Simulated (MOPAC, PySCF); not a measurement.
CH3BO2, SMILES `B=C(O)O` (O–C–O–H torsion -62°, O–C–O–H torsion -62°), neutral singlet in the gas phase. 

Cartesian coordinates (Å):
```xyz
7

B      1.2846    -0.5663     0.0057
C      0.0045    -0.0029     0.0003
O     -0.2061     1.3388     0.2393
O     -1.1265    -0.7526    -0.2446
H      2.3536    -1.0359     0.0101
H     -0.6113     1.7341    -0.5471
H     -1.6987    -0.7153     0.5363
```
Charge 0, spin multiplicity 1.

All levels are single points at this geometry (B3LYP-D3(BJ)/def2-TZVP); Pople sets use spherical d functions. Orbital energies aren't observables, and empty levels follow the basis.

| level | HOMO (eV) | LUMO (eV) | gap (eV) | dipole (D) | vertical IE, Delta-SCF (eV) |
|---|---|---|---|---|---|
| PBE-D3(BJ)/def2-TZVP in PySCF | -4.77 | -2.86 | 1.91 | 0.72 | 8.21 |
| TPSSh-D3(BJ)/def2-TZVP in PySCF | -5.25 | -2.21 | 3.04 | 0.52 | 8.16 |
| B3LYP/3-21G in PySCF | -5.29 | -1.63 | 3.66 | 0.98 | – |
| B3LYP/6-31G* in PySCF | -5.30 | -1.56 | 3.74 | 0.64 | 8.09 |
| BP86/6-31G* in PySCF | -4.44 | -2.45 | 1.98 | 0.90 | – |
| M06-2X/6-31G* in PySCF | -6.71 | -0.46 | 6.24 | 0.45 | – |
| SVWN5/6-31G* in PySCF | -4.43 | -2.67 | 1.75 | 0.96 | 8.15 |
| HF/3-21G in PySCF | -8.19 | 2.39 | 10.58 | 0.35 | – |
| HF/6-31G* in PySCF | -8.15 | 2.61 | 10.76 | 0.19 | 7.13 |
| AM1 in MOPAC | -8.20 | 0.69 | 8.88 | 2.42 | – |
| PM3 in MOPAC | -9.66 | 0.10 | 9.76 | 0.61 | – |
| PM6 in MOPAC | -8.29 | -0.84 | 7.45 | 1.66 | – |
| PM7 in MOPAC | -9.08 | -0.92 | 8.16 | 1.76 | – |
